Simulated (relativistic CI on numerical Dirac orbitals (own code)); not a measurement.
## Line list: Forbidden lines, Th65+

Calculated at this level of theory: Dirac-Coulomb-Breit CI, separate exchange-only KLI orbitals for each configuration, model QED, unscaled Slater integrals (own radial code, finite nucleus).

Configurations in the expansion (outside the closed core [Ne]): 3s²3p⁶3d⁷, 3s²3p⁵3d⁸, 3s²3p⁴3d⁹, 3s3p⁶3d⁸, 3p⁶3d⁹, 3s3p⁵3d⁹, 3s²3p⁶3d⁶4s, 3s²3p⁶3d⁶4p, 3s²3p⁴3d⁸4s, 3s²3p⁶3d⁶4d, 3s²3p⁴3d⁸4p, 3s²3p⁵3d⁷4s, 3s²3p⁶3d⁶4f, 3s²3p⁵3d⁷4p, 3s²3p⁶3d⁵4s², 3s3p⁶3d⁷4s. Levels of other configurations are missing.

```
λ vac (nm)                 Lower                    Upper  Type   A (s⁻¹)  E lower (eV)  E upper (eV)
   0.42406   3s²3p⁶3d⁷ ⁴F9/2 [1]  3s²3p⁶3d⁶4s ⁶D9/2 [132]    E2  1.31e+10          0.00       2923.73
   0.42418   3s²3p⁶3d⁷ ⁴F9/2 [1]  3s²3p⁶3d⁶4s ⁶D7/2 [131]    E2  2.29e+09          0.00       2922.90
   0.42669   3s²3p⁶3d⁷ ²P3/2 [2]  3s²3p⁶3d⁶4s ⁶D7/2 [131]    E2  2.06e+09         17.17       2922.90
   0.42821   3s²3p⁶3d⁷ ²D5/2 [3]  3s²3p⁶3d⁶4s ⁶D7/2 [131]    E2  1.88e+09         27.49       2922.90
   0.44813   3s²3p⁶3d⁷ ⁴F9/2 [1]  3s²3p⁶3d⁶4s ⁴P5/2 [124]    E2  3.21e+10          0.00       2766.68
   0.44817   3s²3p⁶3d⁷ ²D5/2 [3]  3s²3p⁶3d⁶4s ⁴P1/2 [126]    E2  5.98e+10         27.49       2793.93
   0.44934   3s²3p⁶3d⁷ ⁴F9/2 [1]  3s²3p⁶3d⁶4s ²F7/2 [123]    E2  5.01e+10          0.00       2759.23
   0.45006   3s²3p⁶3d⁷ ⁴F9/2 [1]  3s²3p⁶3d⁶4s ⁴F9/2 [122]    E2  3.01e+10          0.00       2754.82
   0.45051   3s²3p⁶3d⁷ ²P3/2 [2]  3s²3p⁶3d⁶4s ²D3/2 [125]    E2  5.39e+10         17.17       2769.25
   0.45062   3s²3p⁶3d⁷ ⁴F7/2 [4]  3s²3p⁶3d⁶4s ⁶D7/2 [131]    E2  5.11e+09        171.49       2922.90
   0.45093   3s²3p⁶3d⁷ ²P3/2 [2]  3s²3p⁶3d⁶4s ⁴P5/2 [124]    E2  6.21e+09         17.17       2766.68
   0.45188   3s²3p⁶3d⁷ ⁴F9/2 [5]  3s²3p⁶3d⁶4s ⁶D7/2 [131]    E2  2.40e+09        179.15       2922.90
   0.45216   3s²3p⁶3d⁷ ²P3/2 [2]  3s²3p⁶3d⁶4s ²F7/2 [123]    E2  1.25e+10         17.17       2759.23
   0.45221   3s²3p⁶3d⁷ ²D5/2 [3]  3s²3p⁶3d⁶4s ²D3/2 [125]    E2  2.55e+10         27.49       2769.25
   0.45263   3s²3p⁶3d⁷ ²D5/2 [3]  3s²3p⁶3d⁶4s ⁴P5/2 [124]    E2  7.31e+09         27.49       2766.68
   0.45336   3s²3p⁶3d⁷ ⁴P5/2 [7]  3s²3p⁶3d⁶4s ⁶D7/2 [131]    E2  8.57e+09        188.11       2922.90
   0.45387   3s²3p⁶3d⁷ ²D5/2 [3]  3s²3p⁶3d⁶4s ²F7/2 [123]    E2  2.88e+10         27.49       2759.23
   0.45460   3s²3p⁶3d⁷ ²D5/2 [3]  3s²3p⁶3d⁶4s ⁴F9/2 [122]    E2  2.84e+09         27.49       2754.82
   0.45623  3s²3p⁶3d⁷ ²F5/2 [11]  3s²3p⁶3d⁶4s ⁶D7/2 [131]    E2  1.01e+09        205.31       2922.90
    6.3822   3s²3p⁶3d⁷ ⁴F7/2 [4]     3s²3p⁶3d⁷ ²G7/2 [17]    M1  1.80e+07        171.49        365.76
    6.5735  3s²3p⁶3d⁷ ⁴F5/2 [13]     3s²3p⁶3d⁷ ²D3/2 [19]    M1  9.30e+07        351.58        540.19
    6.6441   3s²3p⁶3d⁷ ⁴F9/2 [5]     3s²3p⁶3d⁷ ²G7/2 [17]    M1  2.45e+07        179.15        365.76
    6.7666   3s²3p⁶3d⁷ ⁴F9/2 [5]     3s²3p⁶3d⁷ ²H9/2 [15]    M1  3.44e+07        179.15        362.38
    6.8845   3s²3p⁶3d⁷ ⁴F7/2 [4]     3s²3p⁶3d⁷ ⁴F5/2 [13]    M1  9.60e+07        171.49        351.58
    6.9207   3s²3p⁶3d⁷ ⁴F9/2 [1]      3s²3p⁶3d⁷ ⁴F9/2 [5]    M1  3.62e+07          0.00        179.15
    7.1782   3s²3p⁶3d⁷ ⁴P3/2 [6]     3s²3p⁶3d⁷ ⁴P3/2 [14]    M1  4.98e+07        184.92        357.64
    7.1822  3s²3p⁶3d⁷ ²H11/2 [9]     3s²3p⁶3d⁷ ²H9/2 [15]    M1  2.17e+07        189.75        362.38
    7.2298   3s²3p⁶3d⁷ ⁴F9/2 [1]      3s²3p⁶3d⁷ ⁴F7/2 [4]    M1  6.09e+07          0.00        171.49
    7.3131   3s²3p⁶3d⁷ ⁴P5/2 [7]     3s²3p⁶3d⁷ ⁴P3/2 [14]    M1  4.63e+07        188.11        357.64
    7.8754   3s²3p⁶3d⁷ ²D5/2 [3]      3s²3p⁶3d⁷ ⁴P3/2 [6]    M1  3.36e+07         27.49        184.92
```

Terms are leading LS components. Brackets give the number of a level in order of energy, since labels repeat. The list gives strong lines, with weight on those to low levels, among the lowest 200 of 2750 levels, so that lines to higher ones, which can be the strongest, are missing. Levels whose partners in the same complex of configurations lie outside the list can be far off, and so can their lines. Rates are taken at the computed energies, electric ones in the length gauge.

At this charge energies of transitions that change n are usually good to better than 1 %, and those within a shell (Δn = 0) to a few per cent.

LS names give the leading component of a level, which can be under half, so a name can repeat, a term be missing and a line seem to break the LS rules.

The run behind this took 2.5 s on one thread (processor not recorded).
